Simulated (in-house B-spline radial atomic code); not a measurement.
Orbital energies and mean radii along the 109-electron series, configuration 1s2 2s2 2p6 3s2 3p6 3d10 4s2 4p6 4d10 4f14 5s2 5p6 5d10 5f14 6s2 6p6 6d3/2(4) 6d5/2(3) 7s2. The effective charge is n√(-2ε), a non-relativistic measure. Computed with a B-spline radial code for spherical atoms: Dirac-Hartree-Fock, jj configuration that fills j = l - 1/2 first, finite nuclei.

For ions that NIST doesn't list, the configuration is carried over from the isoelectronic series.

```
 ion    Z  energy of 5f7/2 (Eh)  mean radius of 5f7/2 (bohr)  energy of 6d5/2 (Eh)  mean radius of 6d5/2 (bohr)  energy of 6d3/2 (Eh)  mean radius of 6d3/2 (bohr)  energy of 6s1/2 (Eh)  mean radius of 6s1/2 (bohr)  effective charge of 5f7/2
  Mt  109                -2.209                        0.783              -0.33362                       2.0488              -0.42809                       1.8647               -4.7217                        1.014                     10.509
 Ds+  110               -2.8875                      0.75899              -0.73602                       1.8485              -0.84719                       1.7157               -5.4255                      0.98731                     12.016
Rg2+  111                     ?                            ?                     ?                            ?                     ?                            ?                     ?                            ?                          ?
Cn3+  112               -4.4813                      0.71598               -1.7169                       1.6046               -1.8687                       1.5116                -7.069                      0.93649                     14.969
Fl5+  114                     ?                            ?                     ?                            ?                     ?                            ?                     ?                            ?                          ?
Mc6+  115               -7.3342                      0.66152               -3.5326                        1.383               -3.7567                       1.3135               -10.003                      0.86708                      19.15
Lv7+  116               -8.3925                      0.64551               -4.2174                       1.3277               -4.4685                       1.2629               -11.094                      0.84571                     20.485
Ts8+  117               -9.5008                      0.63041               -4.9393                       1.2785               -5.2187                       1.2174                -12.24                      0.82515                     21.795
Og9+  118               -10.657                      0.61613                -5.697                        1.234               -6.0063                       1.1761               -13.439                      0.80537                     23.084
```

Question: Fill in the row of Rg2+.

Answer: energy of 5f7/2 (Eh): -3.6494; mean radius of 5f7/2 (bohr): 0.73671; energy of 6d5/2 (Eh): -1.2004; mean radius of 6d5/2 (bohr): 1.7106; energy of 6d3/2 (Eh): -1.331; mean radius of 6d3/2 (bohr): 1.6025; energy of 6s1/2 (Eh): -6.2124; mean radius of 6s1/2 (bohr): 0.96145; effective charge of 5f7/2: 13.508.

Question: Fill in the row of Fl5+.

Answer: energy of 5f7/2 (Eh): -6.3278; mean radius of 5f7/2 (bohr): 0.67852; energy of 6d5/2 (Eh): -2.8862; mean radius of 6d5/2 (bohr): 1.4458; energy of 6d3/2 (Eh): -3.0848; mean radius of 6d3/2 (bohr): 1.3705; energy of 6s1/2 (Eh): -8.9676; mean radius of 6s1/2 (bohr): 0.88933; effective charge of 5f7/2: 17.787.

Question: How does the screening of 5f7/2 change?

Answer: Z less the effective charge goes from 98.49 at Z = 109 to 94.92 at Z = 118.

Run times: 9 timed runs behind this needed 1.5 to 2.2 s of wall time each (median 1.8 s), on one thread (processor not recorded).
